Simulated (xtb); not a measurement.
xtb input:

```bash
xtb mol.xyz --gfn 2 --sp --chrg 1 --uhf 1
```
mol.xyz:
```
4

Lu     0.15302992    -0.14736871    -0.20865338
F     -1.78418057    -0.04313885     0.46315687
F     -0.79075941     1.66557719    -0.01509138
F      1.36770395    -0.45986298     1.19797781
```

Question: What final total energy does it print?

Answer: -14.73758 Eh (GFN2-xTB).
